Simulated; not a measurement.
All-electron atom: F2+ in 1s1.75 2s2 2p3.25 (fractional occupations, a model configuration). Calculated with a radial shooting solver on a logarithmic mesh with Libxc functionals: non-relativistic Kohn-Sham, r2SCAN, spin-polarised, spherical densities, point nucleus; open shells are filled with parallel spins first; meta-GGA in the generalised Kohn-Sham scheme.

Normalised radial functions P(r) = r R(r), r in bohr:

r,2p up,2p down
0.006798,0.0012,0.0011
0.00837,0.0018,0.0017
0.01022,0.0027,0.0025
0.01259,0.0040,0.0037
0.01537,0.0059,0.0055
0.01893,0.0089,0.0082
0.02312,0.0130,0.0121
0.02846,0.0192,0.0178
0.03477,0.0279,0.0259
0.0428,0.0409,0.0379
0.05228,0.0585,0.0543
0.06437,0.0842,0.0781
0.07862,0.1181,0.1096
0.09603,0.1637,0.1519
0.1182,0.2262,0.2100
0.1444,0.3031,0.2814
0.1778,0.4017,0.3731
0.2172,0.5133,0.4767
0.2674,0.6436,0.5968
0.3266,0.7740,0.7200
0.4021,0.8998,0.8415
0.4911,0.9937,0.9342
0.6046,1.0401,0.9902
0.7385,1.0187,0.9885
0.9093,0.9228,0.9197
1.111,0.7697,0.7938
1.356,0.5813,0.6264
1.67,0.3827,0.4363
2.04,0.2212,0.2693
2.511,0.1044,0.1395
3.068,0.0411,0.0617

2p up: eigenvalue -54.437 eV, 0 radial nodes, <r> = 0.854 bohr, 90 % of the charge inside 1.42 bohr. 2p down: eigenvalue -44.865 eV, 0 radial nodes, <r> = 0.917 bohr, 90 % of the charge inside 1.54 bohr.

The run behind this took 0.11 s of wall time on one thread of Arm Neoverse N1. The host was shared with other jobs, which can slow a run.
